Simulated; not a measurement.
Question: Name a neutral molecule of C, Cl, O, Si and H with size of the dipole moment (PBE/def2-TZVPP) between 0.85 and 1.15 D and HOMO–LUMO gap (PBE/def2-TZVPP) between 4.60 and 4.90 eV (PBE0-D4/def2-TZVP geometry).

Answer: `O[SiH](Cl)/C=C\[Si](O)(O)Cl` (0.91 D, 4.64 eV). Other molecules can fit too; these were computed, each in one conformer that needn't be the lowest.

Wall time of a run on this molecule: PBE0-D4/def2-TZVP vibrational analysis, 3.6 min. It ran on one NVIDIA H100 GPU, with 3 threads (processor not recorded). Shared GPU; development build.
